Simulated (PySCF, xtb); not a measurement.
B(Me)2(OMe) (C₃H₉BO), SMILES B(C)(C)OC.

Geometry: PBE0-D3(BJ)/def2-SVP. The values are those of a single conformer.

Method: IEF-PCM-M06-2X/def2-SVP in PySCF.

The values are the electrostatic part of the solvation free energy, E(continuum) − E(gas) at the gas-phase geometry, in a cavity of scaled van der Waals radii (PySCF's table); cavitation and dispersion terms are not included. In vacuum the orbital gap is 11.10 eV. The dipole moment in vacuum is 1.49 D.

Computed values in water (ε = 78.36), acetone (ε = 20.49), ethylethanoate (ε = 5.99):
```
solvent             ε  ΔG(elec) (kcal/mol)  dipole (D)  gap (eV)
--------------  -----  -------------------  ----------  --------
water           78.36                 -2.4        1.89     11.13
acetone         20.49                 -2.3        1.87     11.13
ethylethanoate   5.99                 -1.8        1.79     11.12
```

For comparison, GFN2-xTB/ALPB(water) (xtb, at the GFN2-xTB geometry, all terms of that model) gives -0.9 kcal/mol.
